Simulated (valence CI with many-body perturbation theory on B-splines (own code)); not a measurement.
Fl¹⁰⁰⁺: calculated level list

Method: configuration interaction combined with many-body perturbation theory (CI+MBPT): four valence electrons over a frozen Dirac-Fock core [Ne], radial functions for each j: 9 s, 9 p, 8 d, 6 f, 3 g, 1 h, with the one-electron correlation potential Σ1, the two-electron term Σ2, the three-electron term Σ3, Breit, model QED; selected CI, second order for the rest, scaled by the run's own slope (own B-spline code, finite nucleus).

No measured spectrum was set against this ion. As an estimate, large intervals hold to a few tenths of a per cent, small ones and those within an open d or f shell to about a per cent. The start configuration was taken from a lighter ion of the sequence.

Levels 1 to 44 of 44, with energies above the lowest level, (3s^2 3p1/2^2) J=0. "Leading %" is the weight of the configuration and term that name the level; weights of strongly mixed levels are sums over their largest components and can fall short, so below about 35 % the name and the second component can differ from the true leading terms, or belong to a minority configuration. In the jj column 3d3/2^4 stands for four electrons in 3d with j = 3/2.

```tsv
No.	Configuration	Term	J	E (Ry)	Leading %	g	Second component	Leading jj
1	3s2.3p2	3P	0	0.00	67		33 % 3s2.3p2 1S	3s^2 3p1/2^2 (100 %)
2	3s2.3p2	3P	1	243.17	100	1.470		3s^2 3p1/2 3p3/2 (100 %)
3	3s2.3p2	1D	2	244.10	66	1.127	34 % 3s2.3p2 3P	3s^2 3p1/2 3p3/2 (100 %)
4	3s.3p3	3P°	2	267.66	48	1.452	23 % 3s.3p3 5S°	3s 3p1/2^2 3p3/2 (97 %)
5	3s.3p3	1P°	1	270.41	24	1.035	21 % 3s.3p3 3D°	3s 3p1/2^2 3p3/2 (73 %)
6	3s2.3p.3d	3F°	2	271.17	73	0.740	19 % 3s2.3p.3d 1D°	3s^2 3p1/2 3d3/2 (98 %)
7	3s2.3p.3d	3D°	1	278.26	37	0.893	24 % 3s2.3p.3d 1P°	3s^2 3p1/2 3d3/2 (73 %)
8	3s.3p2.3d	3D	1	296.40	49	0.459	32 % 3s.3p2.3d 5F	3s 3p1/2^2 3d3/2 (100 %)
9	3s.3p2.3d	3D	2	297.47	30	1.069	16 % 3s.3p2.3d 3F	3s 3p1/2^2 3d3/2 (100 %)
10	3s2.3p.3d	3P°	2	317.26	48	1.260	35 % 3s2.3p.3d 3D°	3s^2 3p1/2 3d5/2 (100 %)
11	3s2.3p.3d	3F°	3	317.64	46	1.075	32 % 3s2.3p.3d 1F°	3s^2 3p1/2 3d5/2 (100 %)
12	3s.3p2.3d	3D	3	341.84	40	1.302	16 % 3s.3p2.3d 5D	3s 3p1/2^2 3d5/2 (100 %)
13	3s.3p2.3d	3D	2	343.89	27	1.029	23 % 3s.3p2.3d 3F	3s 3p1/2^2 3d5/2 (100 %)
14	3s2.3p2	3P	2	488.74	66	1.296	33 % 3s2.3p2 1D	3s^2 3p3/2^2 (99 %)
15	3s2.3p2	1S	0	491.34	66		33 % 3s2.3p2 3P	3s^2 3p3/2^2 (99 %)
16	3s.3p3	3D°	2	509.27	50	1.491	44 % 3s.3p3 5S°	3s 3p1/2 3p3/2^2 (94 %)
17	3s.3p3	3D°	3	511.81	96	1.284		3s 3p1/2 3p3/2^2 (96 %)
18	3s.3p3	3P°	0	512.78	79		20 % 3s2.3p.3d 3P°	3s 3p1/2 3p3/2^2 (79 %)
19	3s.3p3	1D°	2	514.41	48	1.097	18 % 3s2.3p.3d 3D°	3s 3p1/2 3p3/2^2 (63 %)
20	3s.3p3	3P°	1	514.85	23	1.221	20 % 3s.3p3 3S°	3s 3p1/2 3p3/2^2 (70 %)
21	3s.3p3	3P°	1	516.75	36	1.294	26 % 3s.3p3 3S°	3s 3p1/2 3p3/2^2 (99 %)
22	3s2.3p.3d	3F°	3	519.61	50	1.044	38 % 3s2.3p.3d 1F°	3s^2 3p3/2 3d3/2 (96 %)
23	3s2.3p.3d	3P°	1	521.19	38	1.110	28 % 3s2.3p.3d 3D°	3s^2 3p3/2 3d3/2 (70 %)
24	3s2.3p.3d	3P°	0	521.22	79		21 % 3s.3p3 3P°	3s^2 3p3/2 3d3/2 (79 %)
25	3s2.3p.3d	3D°	2	521.31	31	1.031	29 % 3s.3p3 1D°	3s^2 3p3/2 3d3/2 (57 %)
26	3s.3p2.3d	5F	2	535.89	36	1.065	16 % 3s.3p2.3d 3F	3s 3p1/2 3p3/2 3d3/2 (88 %)
27	3s.3p2.3d	5D	0	536.54	77		14 % 3s.3p2.3d 3P	3s 3p1/2 3p3/2 3d3/2 (97 %)
28	3s.3p2.3d	5D	1	536.78	47	1.060	24 % 3s.3p2.3d 5F	3s 3p1/2 3p3/2 3d3/2 (100 %)
29	3s.3p2.3d	5F	3	537.50	38	1.081	36 % 3s.3p2.3d 3F	3s 3p1/2 3p3/2 3d3/2 (100 %)
30	3s.3p2.3d	3G	4	539.73	34	1.101	24 % 3s.3p2.3d 1G	3s 3p1/2 3p3/2 3d3/2 (99 %)
31	3p4	3P	2	539.79	34	1.240	17 % 3p4 1D	3p1/2^2 3p3/2^2 (52 %)
32	3s.3p2.3d	3F	2	541.39	50	0.892	10 % 3s2.3d2 3F	3s 3p1/2 3p3/2 3d3/2 (85 %)
33	3p4	1S	0	541.87	38		20 % 3p4 3P	3p1/2^2 3p3/2^2 (58 %)
34	3s.3p2.3d	1F	3	542.69	28	1.019	27 % 3s.3p2.3d 3G	3s 3p1/2 3p3/2 3d3/2 (100 %)
35	3s.3p2.3d	3D	1	543.49	32	0.936	14 % 3s.3p2.3d 5F	3s 3p1/2 3p3/2 3d3/2 (100 %)
36	3s.3p2.3d	3F	3	543.71	26	1.111	21 % 3s.3p2.3d 3D	3s 3p1/2 3p3/2 3d3/2 (100 %)
37	3s.3p2.3d	3D	1	543.89	30	1.405	26 % 3s.3p2.3d 5P	3s 3p1/2 3p3/2 3d3/2 (100 %)
38	3s.3p2.3d	3D	2	544.58	18	1.220	11 % 3s.3p2.3d 5P	3s 3p1/2 3p3/2 3d3/2 (83 %)
39	3s2.3d2	3F	2	547.30	20	0.985	19 % 3s.3p2.3d 3F	3s 3p1/2 3p3/2 3d3/2 (53 %)
40	3s.3p2.3d	3D	1	547.88	34	0.996	28 % 3s.3p2.3d 1P	3s 3p1/2 3p3/2 3d3/2 (100 %)
41	3s2.3d2	3P	0	548.41	22		22 % 3p4 1S	3s^2 3d3/2^2 (35 %)
42	3s2.3d2	3F	2	552.58	36	0.868	14 % 3s.3p2.3d 3F	3s^2 3d3/2^2 (52 %)
43	3s2.3d2	3P	0	555.90	37		29 % 3s.3p2.3d 3P	3s^2 3d3/2^2 (59 %)
44	3s2.3p.3d	3F°	4	559.96	99	1.216		3s^2 3p3/2 3d5/2 (99 %)
```

The ionisation energy to 3s2.3p 2P°_1/2 of the next ion comes out as 20344 eV. All 44 levels together are meant to be complete up to 561.38 Ry.

Time and hardware: the run behind this took 24 s on one thread of Arm Neoverse V2. The host was shared with other jobs.
